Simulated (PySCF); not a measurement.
## Correlation energy of Ti (titanium, neutral)

[Ar] 3d3 4s1, high-spin 5F determinant (an excited configuration). Computed with PySCF 2.14 in jorge-TZP-DKH (9s6p3d2f1g, 65 functions), with the spin-free X2C one-electron Hamiltonian (Gaussian nucleus). Frozen: [Ne]; 12 electrons correlated.

```tsv
level	correlation energy (mhartree)
CCSD	-324.51
(T)	-7.91
CCSD(T)	-332.42
```

Diagnostics: T1 = 0.013, D1 = 0.0517, largest double amplitude 0.040.

**Question.** Is a single reference adequate?

**Answer.** Yes: T1 lies below 0.03 and no double amplitude reaches 0.07.

This basis was not built for core-valence correlation, so the inner-shell part is incomplete.
